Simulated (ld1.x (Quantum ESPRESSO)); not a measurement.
## Plane-wave convergence, TM potential for chromium (Cr)

- Element: Cr
- Generator: ld1.x (Quantum ESPRESSO) 7.5
- Type: norm-conserving Troullier–Martins (Kleinman–Bylander form)
- Functional: PBE
- Relativity: scalar-relativistic
- Frozen core: [Ne] 3s2
- Valence charge: 12
- Reference configuration: 3p6 3d5 4s0 4p1
- Partial waves: 4s (bound, empty): rc 2.55 bohr; 3p (bound): rc 0.80 bohr; 3d (bound): rc 1.85 bohr
- Local potential: all-electron potential smoothed inside 2.25 bohr (lloc = -1)
- Core correction: Bessel-smoothed model core inside 0.55 bohr

Occupied shells without a wave of their own: 4p. They enter only through the test configuration that unscreens the potential, and ld1.x also counts them in the model core charge.

The pseudo-atom Hamiltonian at the reference potential is diagonalised in spherical Bessel functions j_l(qr) that vanish at 20 bohr, with q² up to the cutoff. All-electron valence levels (Ry): 4s -0.3637, 3p -3.4438, 4p -0.1269, 3d -0.3139.

Q: How do the lowest levels (Ry) of each channel move with the cutoff, and are there ghosts?

A:

```json
{"cutoff (Ry)": "8", "s #1": "-0.3624", "p #1": "-1.3674", "p #2": "-0.0635", "d #1": "0.0168", "d #2": "0.0982", "f #1": "0.0814", "Σ f·Δε (mRy)": "14166.9"}
{"cutoff (Ry)": "15", "s #1": "-0.3632", "p #1": "-2.5128", "p #2": "-0.0983", "d #1": "0.0157", "d #2": "0.0952", "f #1": "0.0814", "Σ f·Δε (mRy)": "7254.4"}
{"cutoff (Ry)": "21", "s #1": "-0.3636", "p #1": "-3.0027", "p #2": "-0.1100", "d #1": "0.0134", "d #2": "0.0887", "f #1": "0.0814", "Σ f·Δε (mRy)": "4292.4"}
{"cutoff (Ry)": "35", "s #1": "-0.3637", "p #1": "-3.4083", "p #2": "-0.1181", "d #1": "-0.0780", "d #2": "0.0329", "f #1": "0.0814", "Σ f·Δε (mRy)": "1393.2"}
{"cutoff (Ry)": "45", "s #1": "-0.3637", "p #1": "-3.4315", "p #2": "-0.1185", "d #1": "-0.2383", "d #2": "0.0257", "f #1": "0.0814", "Σ f·Δε (mRy)": "452.1"}
{"cutoff (Ry)": "60", "s #1": "-0.3637", "p #1": "-3.4327", "p #2": "-0.1185", "d #1": "-0.3085", "d #2": "0.0245", "f #1": "0.0814", "Σ f·Δε (mRy)": "94.3"}
{"cutoff (Ry)": "90", "s #1": "-0.3637", "p #1": "-3.4403", "p #2": "-0.1186", "d #1": "-0.3137", "d #2": "0.0245", "f #1": "0.0814", "Σ f·Δε (mRy)": "22.2"}
{"cutoff (Ry)": "110", "s #1": "-0.3637", "p #1": "-3.4429", "p #2": "-0.1186", "d #1": "-0.3137", "d #2": "0.0245", "f #1": "0.0814", "Σ f·Δε (mRy)": "6.3"}
{"cutoff (Ry)": "160", "s #1": "-0.3637", "p #1": "-3.4433", "p #2": "-0.1186", "d #1": "-0.3139", "d #2": "0.0245", "f #1": "0.0814", "Σ f·Δε (mRy)": "3.2"}
{"cutoff (Ry)": "200", "s #1": "-0.3637", "p #1": "-3.4437", "p #2": "-0.1187", "d #1": "-0.3139", "d #2": "0.0245", "f #1": "0.0814", "Σ f·Δε (mRy)": "1.1"}
{"cutoff (Ry)": "300", "s #1": "-0.3637", "p #1": "-3.4438", "p #2": "-0.1187", "d #1": "-0.3139", "d #2": "0.0245", "f #1": "0.0814", "Σ f·Δε (mRy)": "0.2"}
{"cutoff (Ry)": "400", "s #1": "-0.3637", "p #1": "-3.4438", "p #2": "-0.1187", "d #1": "-0.3139", "d #2": "0.0245", "f #1": "0.0814", "Σ f·Δε (mRy)": "0.0"}
```

Result: no extra level below or beside the all-electron valence levels (s, p, d, f tested); 10 mRy is reached at 110 Ry and 1 mRy at 230 Ry.

ld1.x takes every shell without a wave as core, so the model core holds the 4p electrons as well and exchange and correlation see them twice. This cancels in the reference configuration, but the file is broken for other ones, and its errors say nothing about a proper core correction.

The run behind this took 1.2 s of wall time on one thread (processor not recorded).
